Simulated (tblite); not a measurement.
C4H9Si, charge +1, singlet, geometry from GFN2-xTB (a state made from the parent by changing its charge); GFN1-xTB with ALPB(water) run with tblite.

Here is a job for tblite.
```
$ tblite run mol.xyz --method gfn1 --charge 1 --spin 0 --alpb water --json tblite.json --no-restart

# file mol.xyz
14

C      2.32814132    -0.66711012    -0.21649868
C      1.47056106     0.32880403     0.00992079
Si    -0.38726672     0.13816622     0.04106677
C     -1.43119470     1.65053800     0.42873888
C     -1.17607110    -1.53215791    -0.30896816
H      2.01604254    -1.68227743    -0.40342937
H      3.39327241    -0.49743624    -0.22139537
H      1.86984957     1.32244465     0.19060819
H     -2.04340588     1.93725168    -0.42637246
H     -2.11450857     1.45982252     1.25640428
H     -0.82101995     2.51347660     0.69792106
H     -0.91291265    -2.26457865     0.45456891
H     -0.84976479    -1.93710865    -1.26725196
H     -2.26443812    -1.46636559    -0.33514515
```

Task: Predict the main parts of the log of this tblite run.

Result: 
```
xTB calculator
 | screened Coulomb repulsion
 | Coulomb electrostatics
 |  * isotropic Klopman-Ohno-Mataga-Nishimoto electrostatics
 |  * onsite third-order electrostatics
 | DFT-D3(BJ) dispersion correction
 | Interactions (3)
 | [1] alpb/gbsa reaction field model
 | [2] cds contribution to solvation
 | [3] empirical free energy shift and standard state/solvent correction

halogen bonding energy    0.0000000000000E+00 Eh
repulsion energy          2.3915664411653E-01 Eh
dispersion energy        -5.0152225572027E-03 Eh
interaction energy        1.2847374111051E-03 Eh
number of electrons       2.8000000000000E+01 e
integral cutoff           2.8146159136829E+01 bohr

------------------------------------------------------------
  cycle        total energy    energy error   density error
------------------------------------------------------------
      1     -14.66761538792  -1.4903042E+01   6.0194693E-01
      2     -14.71825794407  -5.0642556E-02   3.3167803E-01
      3     -14.70082409045   1.7433854E-02   9.1537057E-02
      4     -14.72014765341  -1.9323563E-02   2.5381403E-02
      5     -14.72302126112  -2.8736077E-03   5.2949286E-03
      6     -14.72303499660  -1.3735485E-05   1.0035133E-03
      7     -14.72303503560  -3.9001618E-08   2.2189314E-04
      8     -14.72303519192  -1.5631284E-07   3.6435539E-05
      9     -14.72303519114   7.7816154E-10   1.8693746E-05
------------------------------------------------------------

electronic energy        -1.4958461350110E+01 Eh
total energy             -1.4723035191139E+01 Eh

Post processing:
 | Mayer-Wiberg bond orders

[Info] JSON dump of results written to 'tblite.json'
```
